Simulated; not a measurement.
Computed with an electronic-structure code on PBE0-D4/def2-TZVP structures; ΔE is electronic, products minus reactants. CCSD(T)/CBS is the MP2 limit (def2-TZVPP, def2-QZVPP) plus CCSD(T) − MP2 in def2-TZVPP, frozen cores. This one scheme is used for every species. Functionals use def2-TZVPP. Each species was taken in one conformer, which may not be the lowest.

`C[SiH2][SiH](C)F` + HCl → `C[SiH2]Cl` + `C[SiH2]F`  (cleavage of the Si–Si bond)

(1) Is it downhill or uphill in electronic energy at CCSD(T)/CBS, and by how much? (Best estimate.)

(2) What do these levels give: r2SCAN0-D4, ωB97X-V, revPBE, LC-ωPBE, SCS-MP2/def2-TZVPP, MP2/def2-QZVPP? (Best estimate.)

Largest T1 diagnostic among the species: 0.011.

Results:

(1) The calculation gave: Downhill: ΔE = -111.9 kJ/mol.

(2) The calculation gave: r2SCAN0-D4 -112.2, ωB97X-V -110.5, revPBE -98.1, LC-ωPBE -108.0, SCS-MP2/def2-TZVPP -120.7, MP2/def2-QZVPP -121.7 kJ/mol.

The D4 term adds +6.0 kJ/mol with B3LYP and +3.8 kJ/mol with PBE0; it sums over pairs of atoms, weighted by their polarisabilities, and B3LYP, whose exchange is more repulsive, gets the larger term. From PBE to PBE0 (25 % exact exchange), in def2-TZVPP and without D4, ΔE moves by −6.9 kJ/mol. Leaving LDA and LC-ωPBE aside and taking each functional with its dispersion term where it has one, the values, not all of them listed here, spread over 23.5 kJ/mol, from B2PLYP to revPBE-D4.

B3LYP here is the variant with VWN-RPA as its local correlation; programs differ in this.

Wall-clock times of runs on species here (2 to 14 atoms): CCSD(T)/def2-QZVPP single point, 0.95 s on 2 threads; LC-wPBE/def2-TZVPP single point, 1.8 s on 4 threads; PBE0-D4/def2-TZVP relaxation (4 runs), 0.65 to 17 s each on 2 to 4 threads; PBE0-D4/def2-TZVP vibrational analysis (4 runs), 1.5 s to 1.8 min each on 2 to 4 threads. They ran on AMD EPYC 7R13 or AMD EPYC 9R45 (where recorded). Some hosts were shared with other jobs. The program was a development build.
